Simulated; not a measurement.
Gas-phase electronic energies from the program, PBE0-D4/def2-TZVP geometries. CCSD(T)/CBS is the MP2 limit (def2-TZVPP, def2-QZVPP) plus CCSD(T) − MP2 in def2-TZVPP, frozen cores. This one scheme is used for every species. Scalar relativity is left out up to krypton.

Reaction (ligand exchange at a Zn–C bond): `Cl[CH2][ZnH]` + CH₃OH → `C[O][ZnH]` + `CCl`

| species | HF/def2-QZVPP energy (Eh) |
| --- | --- |
| `Cl[CH2][ZnH]` | -2276.96859 |
| CH₃OH | -115.10098 |
| `C[O][ZnH]` | -1892.94145 |
| `CCl` | -499.15597 |

Task: Work out ΔE.

Result: ΔE = (-1892.94145) + (-499.15597) − (-2276.96859) − (-115.10098) = -0.02785 Eh = -73.1 kJ/mol. CCSD(T)/CBS gives -60.7 kJ/mol.

Largest T1 diagnostic among the species: 0.017.

Leaving LDA and LC-ωPBE aside and taking each functional with its dispersion term where it has one, the values, not all of them listed here, spread over 10.4 kJ/mol, from CAM-B3LYP-D4 to HSE06-D4. At CCSD(T), def2-SVP lies −9.3 kJ/mol from the extrapolated value and def2-TZVPP −0.5 kJ/mol.

Wall-clock times of runs on species here (5 to 6 atoms): CCSD(T)/def2-SVP single point (2 runs), 0.45 to 0.55 s each; CCSD(T)/def2-QZVPP single point (2 runs), 28 to 87 s each. They ran on 2 threads (processor not recorded). The program was a development build.
